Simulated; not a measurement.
**Nudged elastic band run: CH4Cl2Sn**

The input (input.yaml):

```yaml
crystal:
  periodic: [false, false, false]
  atoms:
    - { symbol: Sn, position_ang: [0.092681, -0.078625, 0.31019] }
    - { symbol: H, position_ang: [0.002197, 0.119549, 2.003333] }
    - { symbol: Cl, position_ang: [2.376712, -0.16369, -0.245274] }
    - { symbol: Cl, position_ang: [-0.759273, 1.888486, -0.657279] }
    - { symbol: C, position_ang: [-0.876909, -1.726534, -0.631982] }
    - { symbol: H, position_ang: [-1.434821, -2.310847, 0.111999] }
    - { symbol: H, position_ang: [-1.56439, -1.331502, -1.390865] }
    - { symbol: H, position_ang: [-0.114198, -2.355537, -1.109722] }
basis:
  gaussian: { orbitals: def2-SVP }
hamiltonian:
  xc: pbe0
neb:
  order_check: false
  images: 7
  f_tol: 0.05
  max_iterations: 60
  final_atoms:
    - { symbol: Sn, position_ang: [-1.07031248, -0.25342489, 0.99995169] }
    - { symbol: H, position_ang: [1.38503924, 0.66917852, 0.22061891] }
    - { symbol: Cl, position_ang: [1.86506504, -0.29157849, 1.00978961] }
    - { symbol: Cl, position_ang: [-0.33059922, 1.60209831, -0.5035634] }
    - { symbol: C, position_ang: [-1.02487887, -1.73281886, -0.62061274] }
    - { symbol: H, position_ang: [-0.92131072, -2.75346578, -0.2195113] }
    - { symbol: H, position_ang: [-1.97718125, -1.67374025, -1.17467505] }
    - { symbol: H, position_ang: [-0.20382273, -1.52494856, -1.32159772] }
  initial_path:
    images:
      - { positions_ang: [[0.092681, -0.078625, 0.31019], [0.002197, 0.119549, 2.003333], [2.376712, -0.16369, -0.245274], [-0.759273, 1.888486, -0.657279], [-0.876909, -1.726534, -0.631982], [-1.434821, -2.310847, 0.111999], [-1.56439, -1.331502, -1.390865], [-0.114198, -2.355537, -1.109722]] }
      - { positions_ang: [[0.06974784, -0.05920463, 0.2331762], [0.23220548, 0.08800963, 1.92983807], [2.40971379, -0.1244217, -0.00256922], [-0.85203049, 1.90871391, -0.6921128], [-0.91109217, -1.7328982, -0.65379529], [-1.4548621, -2.29939086, 0.11597178], [-1.61642491, -1.3626873, -1.41149045], [-0.15525843, -2.37682085, -1.12861829]] }
      - { positions_ang: [[0.04681468, -0.03978426, 0.15616239], [0.46221395, 0.05647027, 1.85634315], [2.44271557, -0.08515341, 0.24013557], [-0.94478798, 1.92894182, -0.72694661], [-0.94527534, -1.73926241, -0.67560857], [-1.47490321, -2.28793472, 0.11994455], [-1.66845981, -1.3938726, -1.4321159], [-0.19631886, -2.3981047, -1.14751459]] }
      - { positions_ang: [[0.02388151, -0.02036389, 0.07914859], [0.69222243, 0.0249309, 1.78284822], [2.47571736, -0.04588511, 0.48284035], [-1.03754547, 1.94916974, -0.76178041], [-0.9794585, -1.74562661, -0.69742186], [-1.49494431, -2.27647858, 0.12391733], [-1.72049472, -1.4250579, -1.45274134], [-0.2373793, -2.41938854, -1.16641088]] }
      - { positions_ang: [[0.00094835, -0.00094352, 0.00213478], [0.92223091, -0.00660847, 1.7093533], [2.50871914, -0.00661681, 0.72554514], [-1.13030296, 1.96939765, -0.79661421], [-1.01364167, -1.75199082, -0.71923515], [-1.51498542, -2.26502243, 0.12789011], [-1.77252962, -1.45624321, -1.47336679], [-0.27843973, -2.44067239, -1.18530718]] }
      - { positions_ang: [[-0.26686686, -0.06406386, 0.25158901], [1.03793299, 0.16233828, 1.3371697], [2.34780562, -0.07785723, 0.79660626], [-0.93037702, 1.87757282, -0.72335151], [-1.01645097, -1.74719783, -0.69457954], [-1.36656674, -2.38713327, 0.04103976], [-1.82369253, -1.51061747, -1.39869385], [-0.25978548, -2.21174143, -1.21937981]] }
      - { positions_ang: [[-0.53468207, -0.12718421, 0.50104324], [1.15363507, 0.33128503, 0.9649861], [2.18689209, -0.14909765, 0.86766737], [-0.73045109, 1.78574798, -0.65008881], [-1.01926027, -1.74240484, -0.66992394], [-1.21814807, -2.50924411, -0.0458106], [-1.87485543, -1.56499173, -1.32402092], [-0.24113123, -1.98281047, -1.25345245]] }
      - { positions_ang: [[-0.80249727, -0.19030455, 0.75049747], [1.26933716, 0.50023177, 0.59280251], [2.02597857, -0.22033807, 0.93872849], [-0.53052516, 1.69392315, -0.57682611], [-1.02206957, -1.73761185, -0.64526834], [-1.0697294, -2.63135494, -0.13266095], [-1.92601834, -1.61936599, -1.24934798], [-0.22247698, -1.75387952, -1.28752508]] }
      - { positions_ang: [[-1.07031248, -0.25342489, 0.99995169], [1.38503924, 0.66917852, 0.22061891], [1.86506504, -0.29157849, 1.00978961], [-0.33059922, 1.60209831, -0.5035634], [-1.02487887, -1.73281886, -0.62061274], [-0.92131072, -2.75346578, -0.2195113], [-1.97718125, -1.67374025, -1.17467505], [-0.20382273, -1.52494856, -1.32159772]] }
```

Launched with:

```bash
$ dft run input.yaml --threads 2 --pin off --max-ram 3072MiB --backend cpu --events-out ev --progress --plain --runs-dir out
```

Output, in part (warnings, iteration lines, the closing report on the highest movable image, with atoms numbered from 0):

```
NEB end point (image 0): max|allowed force component| = 2.175e-2 eV/Å (the criterion of neb.relax_end_points is 1.000e-2)
NEB end point (image 8): max|allowed force component| = 4.328e-3 eV/Å (the criterion of neb.relax_end_points is 1.000e-2)
NEB iter   1: max|band force component| = 8.710e0 eV/Å  barrier→ = 3.6053 eV  barrier← = 2.8554 eV  Δτ_max = 0.1987 Å  (232 SCF iters)
NEB iter   2: max|band force component| = 2.906e0 eV/Å  barrier→ = 2.0948 eV  barrier← = 1.3449 eV  Δτ_max = 0.2000 Å  (205 SCF iters)
NEB iter   3: max|band force component| = 1.657e0 eV/Å  barrier→ = 2.1685 eV  barrier← = 1.4187 eV  Δτ_max = 0.1999 Å  (205 SCF iters)
NEB iter   4: max|band force component| = 1.265e0 eV/Å  barrier→ = 1.9233 eV  barrier← = 1.1734 eV  Δτ_max = 0.1972 Å  (205 SCF iters)
NEB iter   5: max|band force component| = 1.616e0 eV/Å  barrier→ = 1.5446 eV  barrier← = 0.7947 eV  Δτ_max = 0.1003 Å  (206 SCF iters)
NEB iter   6: max|band force component| = 1.071e0 eV/Å  barrier→ = 1.6147 eV  barrier← = 0.8648 eV  Δτ_max = 0.0997 Å  (208 SCF iters)
NEB iter   7: max|band force component| = 7.174e-1 eV/Å  barrier→ = 1.6745 eV  barrier← = 0.9246 eV  Δτ_max = 0.0993 Å  (211 SCF iters)
NEB iter   8: max|band force component| = 1.115e0 eV/Å  barrier→ = 1.6688 eV  barrier← = 0.9190 eV  CI = image 3  Δτ_max = 0.2000 Å  (205 SCF iters)
NEB iter   9: max|band force component| = 4.436e-1 eV/Å  barrier→ = 1.8570 eV  barrier← = 1.1071 eV  CI = image 3  Δτ_max = 0.1972 Å  (209 SCF iters)
NEB iter  10: max|band force component| = 3.204e-1 eV/Å  barrier→ = 1.8441 eV  barrier← = 1.0942 eV  CI = image 3  Δτ_max = 0.2000 Å  (207 SCF iters)
NEB iter  11: max|band force component| = 1.447e0 eV/Å  barrier→ = 1.8404 eV  barrier← = 1.0905 eV  CI = image 3  Δτ_max = 0.0980 Å  (201 SCF iters)
NEB iter  12: max|band force component| = 1.415e-1 eV/Å  barrier→ = 1.8397 eV  barrier← = 1.0898 eV  CI = image 3  Δτ_max = 0.0985 Å  (193 SCF iters)
NEB iter  13: max|band force component| = 1.108e-1 eV/Å  barrier→ = 1.8392 eV  barrier← = 1.0893 eV  CI = image 3  Δτ_max = 0.1015 Å  (188 SCF iters)
NEB iter  14: max|band force component| = 7.859e-2 eV/Å  barrier→ = 1.8390 eV  barrier← = 1.0891 eV  CI = image 3  Δτ_max = 0.0748 Å  (186 SCF iters)
NEB iter  15: max|band force component| = 9.040e-2 eV/Å  barrier→ = 1.8389 eV  barrier← = 1.0890 eV  CI = image 3  Δτ_max = 0.0379 Å  (185 SCF iters)
NEB iter  16: max|band force component| = 6.306e-2 eV/Å  barrier→ = 1.8387 eV  barrier← = 1.0889 eV  CI = image 3  Δτ_max = 0.0293 Å  (207 SCF iters)
NEB iter  17: max|band force component| = 4.594e-2 eV/Å  barrier→ = 1.8386 eV  barrier← = 1.0887 eV  CI = image 3  Δτ_max = 0.0374 Å  (367 SCF iters)
NEB iter  18: max|band force component| = 5.669e-2 eV/Å  barrier→ = 1.8384 eV  barrier← = 1.0885 eV  CI = image 3  Δτ_max = 0.0748 Å  (31 SCF iters)
NEB iter  19: max|band force component| = 5.529e-2 eV/Å  barrier→ = 1.8385 eV  barrier← = 1.0887 eV  CI = image 3  Δτ_max = 0.0755 Å  (212 SCF iters)
NEB iter  20: max|band force component| = 3.899e-1 eV/Å  barrier→ = 1.8381 eV  barrier← = 1.0882 eV  CI = image 3  Δτ_max = 0.0378 Å  (204 SCF iters)
NEB iter  21: max|band force component| = 5.303e-2 eV/Å  barrier→ = 1.8381 eV  barrier← = 1.0882 eV  CI = image 3  Δτ_max = 0.0416 Å  (182 SCF iters)
NEB iter  22: max|band force component| = 6.010e-2 eV/Å  barrier→ = 1.8381 eV  barrier← = 1.0882 eV  CI = image 3  Δτ_max = 0.0195 Å  (175 SCF iters)
NEB iter  23: max|band force component| = 3.941e-2 eV/Å  barrier→ = 1.8380 eV  barrier← = 1.0882 eV  CI = image 3  Δτ_max = 0.0000 Å  (360 SCF iters)
Total energy: -31961.40646117 eV, -1174.5600232287 hartree
Atom 0 at    -0.413830     0.049887     0.424696 Å, force    -0.000704    -0.000707    -0.001536 eV/Å
Atom 1 at     0.839246     0.263174     1.686973 Å, force    -0.000152     0.000334     0.001143 eV/Å
Atom 2 at     2.184844    -0.374293     0.742536 Å, force     0.000493    -0.000325    -0.000043 eV/Å
Atom 3 at    -0.556871     1.759527    -1.210818 Å, force     0.000312     0.000233    -0.000236 eV/Å
Atom 4 at    -1.011956    -1.701941    -0.672281 Å, force     0.000699     0.001240     0.001443 eV/Å
Atom 5 at    -0.787569    -2.598891    -0.079721 Å, force     0.000229    -0.000367    -0.000479 eV/Å
Atom 6 at    -2.087962    -1.645260    -0.888020 Å, force    -0.000447    -0.000626     0.000390 eV/Å
Atom 7 at    -0.443902    -1.710903    -1.612966 Å, force    -0.000430     0.000220    -0.000683 eV/Å
Dipole moment:    -0.562671    -0.438757     0.238914 e Å
```

The run converged. The band force fell under the threshold earlier too, but the program's further tests of the path sent the band on. Neighbouring images differ by up to 1.5 eV, so the band resolves the path poorly. A vibrational analysis at the climbing image gives one clearly imaginary mode, 981i cm⁻¹: a first-order saddle point. The orbitals stay closed-shell, which can raise the energy where a bond breaks towards radicals; this wasn't checked here.

Final band (atoms are numbered from 1 in the order of the input):

```json
{"image": "0", "path coordinate (Å)": "0.00", "energy (kJ/mol)": "0.0", "Sn1–H2 (Å)": "1.71", "Sn1–Cl3 (Å)": "2.35", "H2–Cl3 (Å)": "3.28"}
{"image": "1", "path coordinate (Å)": "0.91", "energy (kJ/mol)": "-0.1", "Sn1–H2 (Å)": "1.71", "Sn1–Cl3 (Å)": "2.35", "H2–Cl3 (Å)": "3.28"}
{"image": "2", "path coordinate (Å)": "1.83", "energy (kJ/mol)": "31.0", "Sn1–H2 (Å)": "1.69", "Sn1–Cl3 (Å)": "2.37", "H2–Cl3 (Å)": "2.76"}
{"image": "3", "path coordinate (Å)": "2.74", "energy (kJ/mol)": "177.3", "Sn1–H2 (Å)": "1.79", "Sn1–Cl3 (Å)": "2.65", "H2–Cl3 (Å)": "1.76"}
{"image": "4", "path coordinate (Å)": "3.53", "energy (kJ/mol)": "105.2", "Sn1–H2 (Å)": "2.61", "Sn1–Cl3 (Å)": "3.04", "H2–Cl3 (Å)": "1.30"}
{"image": "5", "path coordinate (Å)": "4.31", "energy (kJ/mol)": "93.2", "Sn1–H2 (Å)": "3.38", "Sn1–Cl3 (Å)": "3.06", "H2–Cl3 (Å)": "1.29"}
{"image": "6", "path coordinate (Å)": "5.09", "energy (kJ/mol)": "90.3", "Sn1–H2 (Å)": "3.36", "Sn1–Cl3 (Å)": "3.08", "H2–Cl3 (Å)": "1.29"}
{"image": "7", "path coordinate (Å)": "5.88", "energy (kJ/mol)": "78.7", "Sn1–H2 (Å)": "3.03", "Sn1–Cl3 (Å)": "3.05", "H2–Cl3 (Å)": "1.30"}
{"image": "8", "path coordinate (Å)": "6.66", "energy (kJ/mol)": "72.4", "Sn1–H2 (Å)": "2.74", "Sn1–Cl3 (Å)": "2.94", "H2–Cl3 (Å)": "1.33"}
```

Time of the run: 7.3 min on 2 threads of Arm Neoverse V1 (shared host), peak memory 0.22 GiB.
